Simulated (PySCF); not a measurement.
An unknown is described by computed data only.

Formula: C4H10O3S.

* Dipole: 4.23 D [CAM-B3LYP/def2-SVPD]
* Triplet: lowest triplet excitation (Tamm–Dancoff): 7.59 eV [TDA CAM-B3LYP/def2-SVPD]
* NMR, other nuclei: isotropic shieldings of nuclei other than C and H, by class: 158 (2 O), 171 (1 O), 171 (1 S) ppm [GIAO HF/pcSseg-1]
* 13C NMR: chemical shifts (computed TMS as zero) by class: 55.1 (1 C), 22.0 (3 C) ppm [GIAO HF/pcSseg-1]
* Valence photoelectron: vertical ionisation energy: 11.07 eV [ΔSCF CAM-B3LYP/def2-SVPD]
* Rotational structure: rotational constants A, B, C: 2.345, 1.583, 1.567 GHz [PBE0-D3(BJ)/def2-SVP]
* 1H NMR: chemical shifts (computed TMS as zero) by class: 4.24 (1 H), 1.41 (9 H) ppm [GIAO HF/pcSseg-1]
* Polarisability: 78.8 au [CAM-B3LYP/def2-SVPD]

Gas-phase values; electronic properties from PySCF, density fitting. Levels stand in brackets. Geometry: PBE0-D3(BJ)/def2-SVP, one conformer, isolated molecule. NMR values are class means; diastereotopic atoms form classes of their own.

Question: Propose a structure and show how it fits.

Answer: Numbering: `[CH3:1][C:2]([CH3:3])([CH3:4])[S:5](=[O:6])(=[O:7])[OH:8]`. 4 carbons fall into 2 classes; from least to most shielded: sp3 carbon bound to sulfur [C2] (55.1 ppm), methyl carbon [C1/C3/C4] (22.0 ppm, 3 C). Hydrogen classes from least to most shielded: 1 H on a hydroxyl oxygen, O8 (4.24 ppm), 9 H on 3 methyl carbons, C1/C3/C4 (1.41 ppm, a mean of values up to 0.8 ppm apart in this geometry). The other shieldings belong to: 158 ppm, sulfonyl oxygen [O6/O7]; 171 ppm, hydroxyl oxygen [O8]; 171 ppm, sulfonyl sulfur [S5]. The first electron is taken from the HOMO, whose largest Löwdin shares are 0.29 on a sulfonyl oxygen, 0.21 on a sulfonyl oxygen, 0.14 on the sp3 carbon bound to sulfur and 0.12 on the sulfonyl sulfur. By its constants the optimised geometry is a nearly prolate symmetric top. Structure: `CC(C)(C)S(=O)(=O)O`. Computed isomers that give other values at the same levels: `CCCOS(C)(=O)=O` (vertical ionisation energy: 10.83 eV). The assignments are read from this structure; whether some other isomer fits the data as well wasn't checked.

The values belong to the conformer `[CH3:1][C:2]([CH3:3])([CH3:4])[S:5](=[O:6])(=[O:7])[OH:8]`: C1–C2–S5–O6 50°, H–O8–S5–C2 112°.

Wall time of the runs with 18 atoms in the input: HF/pcSseg-1 NMR shielding, 15 s; PBE0-D3(BJ)/def2-SVP geometry optimisation, 94 s; TDDFT CAM-B3LYP/def2-SVPD (2 runs), 7 to 12 min each. They ran on one thread (processor not recorded). This isn't a like-for-like benchmark.
